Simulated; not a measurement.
Born–Oppenheimer molecular dynamics of CH9ClOSi2 (14 atoms, charge 0, multiplicity 1). It starts from a rough guess of a transition structure, not a stationary point.

Theory: UKS PBE0/STO-3G.

```yaml
ensemble: NVE (velocity Verlet)
time_step: 0.5 fs
steps_asked: 150
starting_velocities_drawn_for: 100 K
seed: 283890
```

First frame:

```xyz
14
Properties=species:S:1:pos:R:3
Si 0.053 1.089 0.086
Cl 0.562 0.272 -2.215
O -1.070 -0.048 0.243
Si -2.168 -1.153 -0.242
H -0.179 2.289 -0.696
H 0.036 1.589 1.476
H 1.462 0.052 -0.725
C 1.945 0.124 0.577
H -2.241 -2.050 0.910
H -1.684 -1.836 -1.436
H -3.403 -0.412 -0.482
H 2.751 -0.507 0.184
H 2.425 1.030 0.923
H 1.512 -0.436 1.396
```

Problem. What does the run give?

Solution. All steps were run.

* steps done: 150
* time covered: 75 fs
* mean temperature over the second half: 2281 K
* spread of the potential energy over the second half: 16.6 meV per atom
* mean potential energy of the second half above the start: -241.7 meV per atom

The conserved energy stayed within 0.25 meV per atom of its start (net change -0.12 meV per atom), so the integration is sound. The kinetic energy rose, since the run started high on the potential surface and went downhill. It ends in pieces (CH4 + ClH5OSi2), so much of that is their flight and rotation, not heat. A run of 0.075 ps of so small a system gives no equilibrium averages. The orbitals were unrestricted but ended closed-shell. Limits of this set-up: minimal basis.

Problem. What happens to the structure?

Solution. The planned step would form Si1–C8, Cl2–H7 and break Si1–Cl2, H7–C8. These pairs go: Si1–C8 2.18 → 5.96 Å, Cl2–H7 1.75 → 4.95 Å, Si1–Cl2 2.49 → 2.42 Å, H7–C8 1.39 → 1.11 Å. In the last frame they stand as before the step (other bonds may differ from the relaxed reactants and products). It ends as CH4 + ClH5OSi2. Pairs count as bonded within 1.25 times the sum of covalent radii (0.12 Å more for H–H). Another seed would give other details.

Problem. How do temperature and energy run in time?

Solution. 
| time (fs) | T (K) | potential energy less start (eV) | conserved less start (meV/atom) |
| --- | --- | --- | --- |
| 0 | 100 | 0.000 | 0.00 |
| 2.5 | 129 | -0.043 | 0.07 |
| 5 | 244 | -0.223 | 0.01 |
| 7.5 | 353 | -0.392 | 0.01 |
| 10 | 395 | -0.458 | -0.05 |
| 12.5 | 471 | -0.576 | -0.04 |
| 15 | 574 | -0.734 | 0.01 |
| 17.5 | 733 | -0.980 | 0.08 |
| 20 | 1037 | -1.456 | -0.16 |
| 22.5 | 1262 | -1.803 | -0.06 |
| 25 | 1512 | -2.191 | -0.01 |
| 27.5 | 1745 | -2.551 | 0.01 |
| 30 | 2026 | -2.988 | -0.08 |
| 32.5 | 2280 | -3.383 | -0.15 |
| 35 | 2425 | -3.607 | -0.03 |
| 37.5 | 2510 | -3.739 | -0.06 |
| 40 | 2493 | -3.712 | -0.04 |
| 42.5 | 2420 | -3.600 | -0.11 |
| 45 | 2281 | -3.384 | -0.03 |
| 47.5 | 2194 | -3.248 | 0.01 |
| 50 | 2232 | -3.308 | -0.03 |
| 52.5 | 2292 | -3.399 | 0.01 |
| 55 | 2426 | -3.610 | -0.14 |
| 57.5 | 2405 | -3.576 | 0.00 |
| 60 | 2423 | -3.606 | -0.15 |
| 62.5 | 2260 | -3.349 | 0.11 |
| 65 | 2262 | -3.356 | -0.15 |
| 67.5 | 2107 | -3.111 | 0.09 |
| 70 | 2158 | -3.195 | -0.23 |
| 72.5 | 1974 | -2.906 | 0.13 |
| 75 | 1993 | -2.937 | -0.12 |

The run took 12 min on 1 thread of Arm Neoverse V1 (shared host), peak memory 0.18 GiB.
